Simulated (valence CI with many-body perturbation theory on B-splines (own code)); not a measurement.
## Ra VI in brief

Method: relativistic CI+MBPT: five valence electrons over a frozen Dirac-Fock core [Xe] 4f14 5d10, radial functions for each j: 9 s, 9 p, 8 d, 6 f, 3 g, 1 h, with the one-electron correlation potential Σ1 (screened to all orders), the two-electron term Σ2, the three-electron term Σ3, Breit, model QED; selected single and double excitations, second order for the rest, scaled by the run's own slope (own B-spline code, finite nucleus).

Against measured spectra of neutral and singly charged lanthanides and actinides this method errs by a few hundred cm⁻¹ within a configuration and by up to about 5,000 between configurations. No measured spectrum was set against this ion. As an estimate, levels hold to about 250 cm⁻¹ or 0.2 % of their energy and the worst to 1 %, as in measured heavy ions of charge 2 to 7; those with d or f electrons hold less well. Core correlation moves these levels by up to 11000 cm⁻¹, and in measured spectra 5 to 20 % of such shifts remained as error; rates that hang on mixing are uncertain with them. Among the levels kept, up to 520 cm⁻¹ of a level comes from second order outside the variational space, and about a tenth of that is noise between levels of different J, which matters for small intervals.

Levels are named by their leading jj configuration (3d3/2^4 stands for four electrons in 3d with j = 3/2), which in mixed levels can hold well under half, so a name can repeat and another be missing.

Rates and lifetimes use the calculated energies. Strong lines usually hold to 10 to 20 %, long lifetimes can be off by a factor of two.

**Question.** What is the ground level?

**Answer.** (6s^2 6p1/2^2 6p3/2) J=3/2, composition 40 % 6s2.6p3 2P° + 35 % 6s2.6p3 4S° + 23 % 6s2.6p3 2D°, g = 1.443.

**Question.** What is the ionisation energy?

**Answer.** 64.966 eV; NIST lists 64 ± 2 eV (theoretical).

**Question.** Name the longest-lived excited levels whose lifetime is computed, and their main decay.

**Answer.** (5f7/2 6s^2 6p1/2 6p3/2) J=11/2 at 208140 cm⁻¹ lives 14.0 ms, mostly by E2 to (5f7/2 6s^2 6p1/2^2) J=7/2; (6s^2 6p1/2 6p3/2^2) J=5/2 at 55103 cm⁻¹ lives 1.78 ms, mostly by M1 to (6s^2 6p1/2^2 6p3/2) J=3/2; (5f7/2 6s^2 6p1/2 6p3/2) J=9/2 at 202560 cm⁻¹ lives 1.26 ms, mostly by E2 to (6s^2 6p1/2 6p3/2^2) J=5/2.

**Question.** What are the static dipole polarisabilities of the lowest levels?

**Answer.** (6s^2 6p1/2^2 6p3/2) J=3/2 5.93 (tensor -0.067); (6s^2 6p1/2 6p3/2^2) J=3/2 6.53 (tensor 0.030); (6s^2 6p1/2 6p3/2^2) J=5/2 6.55 (tensor 0.024); (6s^2 6p1/2 6p3/2^2) J=1/2 6.63 bohr³, of which the core gives 1.08.

**Question.** How well does LS coupling describe the low levels?

**Answer.** Among the lowest 20 levels the leading LS term, summed over configurations, holds 53 % on average. For single configurations the figures are 49 % in LS and 84 % in jj coupling. Terms mix most in the J = 5/2 level at 179180 cm⁻¹, where the leading one holds 24 %.

**Question.** Among levels below 252210 cm⁻¹, which E1 lines absorb most strongly from the ground level?

**Answer.** to (6s^2 6p1/2 6p3/2 6d3/2) J=5/2 at 43.93 nm, f = 1.09; to (6s^2 6p1/2 6p3/2 6d3/2) J=3/2 at 43.09 nm, f = 0.776; to (6s^2 6p1/2^2 6d5/2) J=5/2 at 55.81 nm, f = 0.555.

**Question.** Where does the other parity begin?

**Answer.** At (6s^2 6p1/2^2 6d3/2) J=3/2, 160610 cm⁻¹.

The calculation behind this needed 14 min of wall time on one thread of Intel Xeon at 2.3 GHz. The host was shared with other jobs.
